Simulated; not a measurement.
Input file for C₂H₉FNOScSi, SMILES `C[N](C)[Sc]([F])[O][SiH3]`:

```yaml
crystal:
  periodic: [false, false, false]
  atoms:
    - {symbol: C, position_ang: [2.605595, 0.639671, 0.293921]}
    - {symbol: N, position_ang: [1.252457, 0.155725, 0.157824]}
    - {symbol: C, position_ang: [1.173050, -1.277857, 0.303793]}
    - {symbol: Sc, position_ang: [-0.295907, 1.319306, -0.186093]}
    - {symbol: F, position_ang: [0.024737, 3.144781, -0.341212]}
    - {symbol: O, position_ang: [-1.995515, 0.475417, -0.331291]}
    - {symbol: Si, position_ang: [-3.441827, -0.257219, -0.452457]}
    - {symbol: H, position_ang: [3.029487, 0.392561, 1.278677]}
    - {symbol: H, position_ang: [3.272897, 0.201961, -0.463458]}
    - {symbol: H, position_ang: [2.645873, 1.727500, 0.180528]}
    - {symbol: H, position_ang: [1.778657, -1.798574, -0.452978]}
    - {symbol: H, position_ang: [0.140837, -1.625139, 0.197608]}
    - {symbol: H, position_ang: [1.535288, -1.607706, 1.288978]}
    - {symbol: H, position_ang: [-3.297553, -1.731141, -0.280440]}
    - {symbol: H, position_ang: [-4.051896, -0.003008, -1.787587]}
    - {symbol: H, position_ang: [-4.376169, 0.243704, 0.594197]}
basis:
  gaussian: {orbitals: def2-SVP}
correlation: {method: ccsd_t}
```

```sh
$ dft run in.yaml --threads 2 --pin off --events-out ev --progress --plain --max-ram 22528MiB --backend cuda --devices 0, --max-vram 18GiB
```

Output of the program, abridged:

```
Functional definition: HF
  name "HF"
  cite "Fock, Z. Phys. 61, 126 (1930) doi:10.1007/BF01340294"
  parent pbe
  exchange = exact_x
  correlation = 0
1667 factors; integrals over basis functions are off by at most 1.3e-3 eV
mean field evaluation 1: about -36951.0306 eV, gradient 6.1e1 eV
mean field evaluation 2: about -36951.1739 eV, gradient 6.1e1 eV
mean field evaluation 4: about -36959.0221 eV, gradient 4.1e0 eV
mean field evaluation 8: about -36959.1133 eV, gradient 4.6e-1 eV
mean field -36959.11402958 eV, -1358.2223887996 hartree, gradient 2.7e-6 eV, S^2 0.000000; 0 other end points of the search recorded, 0 dependent functions left out
15 core orbitals not correlated: weight in the atoms' cores, before any rotation towards them, 1.000 or more for the frozen orbitals, at most 0.000 for the correlated occupied ones
reference -36959.11402958 eV, -1358.2223887996 hartree; 25, 25 occupied and 124, 124 virtual orbitals, 1667 factors
second order -31.28566254 eV of doubles, -0.00000000 eV of singles
cycle   1  -32.08715538 eV  change   -8.0e-1 eV  update   1.6e-1
cycle   2  -32.88683677 eV  change   -8.0e-1 eV  update   5.6e-2
cycle   3  -33.17113036 eV  change   -2.8e-1 eV  update   3.0e-2
cycle   4  -33.17880686 eV  change   -7.7e-3 eV  update   8.1e-3
cycle   5  -33.16836823 eV  change    1.0e-2 eV  update   3.8e-3
cycle   6  -33.16885097 eV  change   -4.8e-4 eV  update   1.4e-3
cycle   7  -33.16873923 eV  change    1.1e-4 eV  update   5.8e-4
cycle   8  -33.16852480 eV  change    2.1e-4 eV  update   2.3e-4
cycle   9  -33.16862789 eV  change   -1.0e-4 eV  update   8.2e-5
cycle  10  -33.16867187 eV  change   -4.4e-5 eV  update   2.9e-5
perturbative correction -0.88615621 eV, -0.0325656399 hartree
Total energy: -36993.16885765 eV, -1359.4738806482 hartree
```

Hardware: 2 threads of an AMD EPYC 7R13 on a shared host and a share of an NVIDIA H100 80 GB. Wall time 2.5 s, peak host memory 0.8 GiB.

MP2 recovers 91.9 % of the CCSD(T) correlation energy and the triples give 2.6 %; T1 = 0.0145.
